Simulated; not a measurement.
Calculated with an electronic-structure code (gas phase, PBE0-D4/def2-TZVP geometries, no zero-point term in ΔE). CCSD(T)/CBS is the MP2 limit (def2-TZVPP, def2-QZVPP) plus CCSD(T) − MP2 in def2-TZVPP, frozen cores. This one scheme is used for every species. DFT in def2-TZVPP. B3LYP here is the variant with VWN-RPA as its local correlation; programs differ in this. Each species was taken in one conformer, which may not be the lowest.

Reaction (formal exchange of groups at a B–O bond): `CBOC=O` + `BS[SiH3]` → `BS[SiH2]BC` + `O=CO`

Q: Is it downhill or uphill in electronic energy at CCSD(T)/CBS, and by how much? (Estimate.)

A: The calculation gave: Uphill: ΔE = +127.9 kJ/mol.

Q: What do these levels give: PBE0-D4, B3LYP-D4, ωB97M-V, r2SCAN, B3LYP, SCS-MP2/def2-TZVPP, CCSD/def2-TZVPP, CCSD(T)/def2-TZVPP, HF/def2-QZVPP, MP2/def2-QZVPP, SCS-MP2/def2-QZVPP, HF/CBS(def2)? (Estimate.)

A: the program gave: PBE0-D4 115.5, B3LYP-D4 126.6, ωB97M-V 130.7, r2SCAN 123.8, B3LYP 133.3, SCS-MP2/def2-TZVPP 135.9, CCSD/def2-TZVPP 132.5, CCSD(T)/def2-TZVPP 129.9, HF/def2-QZVPP 152.0, MP2/def2-QZVPP 131.4, SCS-MP2/def2-QZVPP 135.2, HF/CBS(def2) 152.2 kJ/mol.

Largest T1 diagnostic among the species: 0.016.

The D4 term adds −6.7 kJ/mol with B3LYP and −4.0 kJ/mol with PBE0; it sums over pairs of atoms, weighted by their polarisabilities, and B3LYP, whose exchange is more repulsive, gets the larger term. In def2-TZVPP, CCSD(T) changes the Hartree–Fock value by −20.9 kJ/mol (the triples alone add −2.6 kJ/mol) and MP2 changes it by −18.6 kJ/mol. From PBE to PBE0 (25 % exact exchange), in def2-TZVPP and without D4, ΔE moves by +6.0 kJ/mol.

Wall times of runs on species here (5 to 13 atoms): PBE0-D4/def2-TZVPP single point (4 runs), 1.6 to 6.5 s each on 2 to 4 threads; wB97M-V/def2-TZVPP single point (4 runs), 4.5 to 24 s each on 2 to 4 threads; PBE0-D4/def2-TZVP relaxation (4 runs), 11 s to 2 min each on 2 to 4 threads; CCSD(T)/def2-QZVPP single point, 8 min on 2 threads. They ran on various AMD EPYC, Arm Neoverse and Intel Xeon processors. The hosts were shared, and the program was a development build.
